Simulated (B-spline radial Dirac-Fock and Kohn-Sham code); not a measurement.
3d3/2 emission of Pa⁷⁺

System: the Pa⁷⁺ ion, [Xe] 4f14 5d10 6s2 6p4.

Input file task.json (cfg lists n, l and occupation; rrms is the nuclear radius in fm):

```json
{"items": [{
  "Z": 91,
  "q": 7,
  "cfg": [[1, 0, 2], [2, 0, 2], [2, 1, 6], [3, 0, 2], [3, 1, 6], [3, 2, 10], [4, 0, 2], [4, 1, 6], [4, 2, 10], [4, 3, 14], [5, 0, 2], [5, 1, 6], [5, 2, 10], [6, 0, 2], [6, 1, 4]],
  "A": 231,
  "rrms": 5.6995,
  "do": ["binding", "quiet", "decay"],
  "holes": ["K", "L1", "L2", "L3", "M1", "M2", "M3", "M4", "M5", "N1", "N2", "N3", "N4", "N5", "N6", "N7"]
}]}
```

Run with: `python xray_run.py task.json out`

Model: independent-particle radiative and Coulomb Auger rates from relativistic LDA hole-state orbitals, with Dirac-Fock energies. Program: a radial finite-basis atomic code.

```tsv
line	multipole	energy (eV)	width (meV)	share (%)
Mζ2 (M4-N2)	E1	2381.8	6.58	3.99
M4-N3	E1	2599.1	0.592	0.359
Mβ (M4-N6)	E1	3243.6	156	94.5
M4-O2	E1	3365.3	1.51	0.917
M4-O3	E1	–	0.138	0.0836
M4-P2	E1	3598.6	0.229	0.139
```

The listed lines hold 100.0 % of the radiative rate. A dash stands for an energy that rests on an unreliable hole state. The radiative width is 0.165 eV in the length form and 0.166 eV in the velocity form; the two differ because the transition energies are not eigenvalue differences of the potential that gave the orbitals.

Values without a named source are computed, but for edge energies of neutral atoms, which are taken from tables.
